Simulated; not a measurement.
Question: These are the eigenvalues of the occupied orbitals of an atom or ion with whole-number occupations (Ry). Method: Dirac Kohn-Sham, PBE, spin-unpolarised, spherical densities, finite nucleus; Fermi nuclear charge, rms radius of each element as measured or else 0.836 A^(1/3) + 0.57 fm; computed with a radial shooting solver on a logarithmic mesh with Libxc functionals.

1s1/2: -7230.560
2s1/2: -1316.772
2p1/2: -1267.675
2p3/2: -1065.521
3s1/2: -324.0745
3p1/2: -301.6352
3p3/2: -255.9145
3d3/2: -219.2268
3d5/2: -209.6534
4s1/2: -78.43776
4p1/2: -68.51563
4p3/2: -57.02346
4d3/2: -40.90285
4d5/2: -38.76139
4f5/2: -17.72104
4f7/2: -17.20346
5s1/2: -16.30915
5p1/2: -12.70921
5p3/2: -10.30487
5d3/2: -5.12544
5d5/2: -4.79753
6s1/2: -3.02245
6p1/2: -2.11801
6p3/2: -1.78845

Which element is it, and in what charge state? The configuration may be excited.

Answer: Z = 86, radon, charge +2: Rn2+ in [Xe] 4f14 5d10 6s1 6p(1/2: 2, 3/2: 3). The list shows which subshells hold electrons but not how many an open one holds; the 1s level, -3615.3 hartree, gives Z - s = 85.0 by -(Z - s)^2/2, which with screening and relativity narrows Z to a few neighbours, and the depths of the outer levels then fix element, charge and occupations together.

Time and hardware: the calculation behind this took 0.13 s on one thread (processor not recorded).
